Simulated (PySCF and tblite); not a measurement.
Results of a calculation; reference values are marked as such.
## Dynamics report: pyramidal inversion

System: C₂H₁₀OP₂Si₂, numbered as in [CH3:1][O:2][Si:3]1([CH3:4])[PH:5][SiH2:6][PH:7]1.

Motion: pyramidal inversion at P5. Geometries: GFN2-xTB; energies: BHandHLYP/pcSseg-1 + D3(BJ); zero-point and thermal terms from GFN2-xTB harmonic modes (soft modes blended into free rotors). Rate constants are transition-state-theory values, counting equivalent paths, without tunnelling. (PySCF 2.14 with density fitting, tblite 0.8.)

```tsv
point	symmetry	E(GFN2) kcal/mol	E(DFT) kcal/mol	ZPE change kcal/mol	lowest mode cm⁻¹	dipole D
start	C1	0.0	0.0	0.00	34	2.30
saddle	C1	18.5	16.2	-0.72	506i	2.55
end	C1	0.5	0.3	-0.02	35	1.83
```

```
Electronic barrier                                      : 16.2 kcal/mol
Barrier with zero-point energy                          : 15.5 kcal/mol
ΔH‡ (298 K)                                             : 15.4 kcal/mol
ΔS‡ (298 K, symmetry apart)                             : -0.8 cal/(mol K)
Paths                                                   : 1 equivalent path
End point                                               : a different minimum
Mean lifetime of the start against this motion at 298 K : 45 ms
Launched as: `OMP_NUM_THREADS=1 python ens_run.py task.json out`
```

```
T/K  ΔG‡ kcal/mol      k s⁻¹  ΔG kcal/mol  k back s⁻¹
150          15.5  7.1×10⁻¹¹          0.2   1.6×10⁻¹⁰
200          15.6   4.1×10⁻⁵          0.2    7.5×10⁻⁵
250          15.6       0.12          0.2         0.2
298          15.6         22          0.2          33
350          15.7       1220          0.2        1700
400          15.7    2.2×10⁴          0.2     2.9×10⁴
500          15.8    1.3×10⁶          0.2     1.6×10⁶
```

ΔG and ΔG‡ leave out symmetry numbers and mirror images; rates count paths: 1 out, 1 back.
